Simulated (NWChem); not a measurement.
System: CH3FN2OSi; SMILES N[Si@]1(F)N=CO1

Here is an NWChem input.

```
start job
memory heap 200 mb stack 900 mb global 1100 mb
geometry units angstroms noautosym nocenter noautoz
  N     -1.208624     1.453373    -0.202868
  Si     0.026157     0.319066    -0.113298
  F      1.407100     1.134843    -0.016328
  N     -0.049579    -1.148852    -1.083495
  C     -0.043625    -1.731705     0.062204
  O      0.017088    -0.908012     1.141603
  H     -1.093371     2.416570     0.085768
  H     -2.158377     1.214511    -0.457003
  H     -0.085910    -2.813192     0.265264
end
basis spherical
  N library def2-svp
  Si library def2-svp
  F library def2-svp
  C library def2-svp
  O library def2-svp
  H library def2-svp
end
dft
  xc xcamb88 1.00 lyp 0.81 vwn_5 0.19 hfexch 1.00
  cam 0.33 cam_alpha 0.19 cam_beta 0.46
  iterations 150
end
property
  efieldgrad
end
task dft property
```

Excerpt of the output:

```
             Northwest Computational Chemistry Package (NWChem) 7.3.0
             --------------------------------------------------------

                             Geometry "geometry" -> ""
                             -------------------------

 Output coordinates in angstroms (scale by  1.889725989 to convert to a.u.)

  No.       Tag          Charge          X              Y              Z
 ---- ---------------- ---------- -------------- -------------- --------------
    1 N                    7.0000    -1.20862400     1.45337300    -0.20286800
    2 Si                  14.0000     0.02615700     0.31906600    -0.11329800
    3 F                    9.0000     1.40710000     1.13484300    -0.01632800
    4 N                    7.0000    -0.04957900    -1.14885200    -1.08349500
    5 C                    6.0000    -0.04362500    -1.73170500     0.06220400
    6 O                    8.0000     0.01708800    -0.90801200     1.14160300
    7 H                    1.0000    -1.09337100     2.41657000     0.08576800
    8 H                    1.0000    -2.15837700     1.21451100    -0.45700300
    9 H                    1.0000    -0.08591000    -2.81319200     0.26526400

 Effective nuclear repulsion energy (a.u.)     312.5978342063

                              NWChem Property Module
                              ----------------------

  itol2e modified to match energy
  convergence criterion.

                                 NWChem DFT Module
                                 -----------------

 Summary of "ao basis" -> "ao basis" (spherical)
 ------------------------------------------------------------------------------
       Tag                 Description            Shells   Functions and Types
 ---------------- ------------------------------  ------  ---------------------
 N                          def2-svp                 6       14   3s2p1d
 Si                         def2-svp                 8       18   4s3p1d
 F                          def2-svp                 6       14   3s2p1d
 C                          def2-svp                 6       14   3s2p1d
 O                          def2-svp                 6       14   3s2p1d
 H                          def2-svp                 3        5   2s1p

  itol2e modified to match energy
  convergence criterion.

            General Information
            -------------------
          SCF calculation type: DFT
          Wavefunction type:  closed shell.
          No. of atoms     :     9
          No. of electrons :    54
           Alpha electrons :    27
            Beta electrons :    27
          Charge           :     0
          Spin multiplicity:     1
          Use of symmetry is: off; symmetry adaption is: off
          Maximum number of iterations: 150
          AO basis - number of functions:   103
                     number of shells:    47
          Convergence on energy requested:  1.00D-07
          Convergence on density requested:  1.00D-05
          Convergence on gradient requested:  5.00D-04

              XC Information
              --------------
                     Hartree-Fock (Exact) Exchange  1.000
                   CAM-Becke88 Exchange Functional  1.000
                      VWN V Correlation Functional  0.190 local
              Lee-Yang-Parr Correlation Functional  0.810

           Range-Separation Parameters
           ---------------------------
           Alpha           :  0.19
           Beta            :  0.46
           Gamma           :  0.33
           Short-Range HF  :     F

[...]

          -----------------------
          Electric field gradient
          -----------------------

 1 a.u. = 0.324123 10**(16) esu/cm**3  ( or statvolts/cm**2 ) = 0.97174 10**(22) v/m**2

 ------------------------------------------------------------
   Atom      X         Y         Z
 ------------------------------------------------------------
    1 N   -2.28397   2.74648  -0.38336
 ------------------------------------------------------------

 Electric field gradient in molecular frame (a.u.)
         XX             YY             ZZ             XY             XZ             YZ
 ------------------------------------------------------------------------------------------
       -0.367781      -0.417286       0.785067      -0.041268      -0.341345      -0.325333

 Principal components (a.u.) and orientation
 of principal axis w.r.t. absolute frame                      Asymmetry parameter eta
 --------------------------------------------------------------------------------------
        0.946383      -0.596442      -0.349941                       0.260467

       -0.238893       0.610326       0.755269
       -0.218494       0.724059      -0.654216
        0.946145       0.321310       0.039620

 ------------------------------------------------------------
   Atom      X         Y         Z
 ------------------------------------------------------------
    2 Si   0.04943   0.60295  -0.21410
 ------------------------------------------------------------

 Electric field gradient in molecular frame (a.u.)
         XX             YY             ZZ             XY             XZ             YZ
 ------------------------------------------------------------------------------------------
       -0.087284       0.325798      -0.238515      -0.276842       0.047784       0.204034

 Principal components (a.u.) and orientation
 of principal axis w.r.t. absolute frame                      Asymmetry parameter eta
 --------------------------------------------------------------------------------------
        0.500907      -0.383494      -0.117412                       0.531201

       -0.400809      -0.509982       0.761098
        0.889470      -0.415679       0.189882
        0.219536       0.753080       0.620221

 ------------------------------------------------------------
   Atom      X         Y         Z
 ------------------------------------------------------------
    3 F    2.65903   2.14454  -0.03086
 ------------------------------------------------------------

 Electric field gradient in molecular frame (a.u.)
         XX             YY             ZZ             XY             XZ             YZ
 ------------------------------------------------------------------------------------------
       -0.680741       0.137064       0.543676      -0.783579      -0.062828      -0.113027

 Principal components (a.u.) and orientation
 of principal axis w.r.t. absolute frame                      Asymmetry parameter eta
 --------------------------------------------------------------------------------------
       -1.163093       0.652391       0.510702                       0.121821

        0.852088      -0.410035      -0.325297
        0.519253       0.740321       0.426968
        0.065753      -0.532725       0.843730

 ------------------------------------------------------------
   Atom      X         Y         Z
 ------------------------------------------------------------
    4 N   -0.09369  -2.17102  -2.04751
 ------------------------------------------------------------

 Electric field gradient in molecular frame (a.u.)
         XX             YY             ZZ             XY             XZ             YZ
 ------------------------------------------------------------------------------------------
       -0.415052      -0.030937       0.445989       0.021161       0.045697       0.333800

 Principal components (a.u.) and orientation
 of principal axis w.r.t. absolute frame                      Asymmetry parameter eta
 --------------------------------------------------------------------------------------
        0.620200      -0.417518      -0.202682                       0.346398

        0.048545       0.998774      -0.009714
        0.456902      -0.013557       0.889414
        0.888191      -0.047615      -0.457000

 ------------------------------------------------------------
   Atom      X         Y         Z
 ------------------------------------------------------------
    5 C   -0.08244  -3.27245   0.11755
 ------------------------------------------------------------

 Electric field gradient in molecular frame (a.u.)
         XX             YY             ZZ             XY             XZ             YZ
 ------------------------------------------------------------------------------------------
       -0.356833       0.197591       0.159242       0.022385       0.004137      -0.195315

 Principal components (a.u.) and orientation
 of principal axis w.r.t. absolute frame                      Asymmetry parameter eta
 --------------------------------------------------------------------------------------
        0.374931      -0.358056      -0.016875                       0.909983

        0.018884       0.998411       0.053091
        0.741297      -0.049613       0.669340
       -0.670911      -0.026716       0.741056

 ------------------------------------------------------------
   Atom      X         Y         Z
 ------------------------------------------------------------
    6 O    0.03229  -1.71589   2.15732
 ------------------------------------------------------------

 Electric field gradient in molecular frame (a.u.)
         XX             YY             ZZ             XY             XZ             YZ
 ------------------------------------------------------------------------------------------
        0.856071      -0.800839      -0.055231      -0.066585      -0.056153      -0.685670

[...]
```

Level: CAM-B3LYP/def2-SVP. All runs use the structure optimised with PBE0/def2-SVP. NWChem prints the field gradient with the sign opposite to the second derivative of the potential.
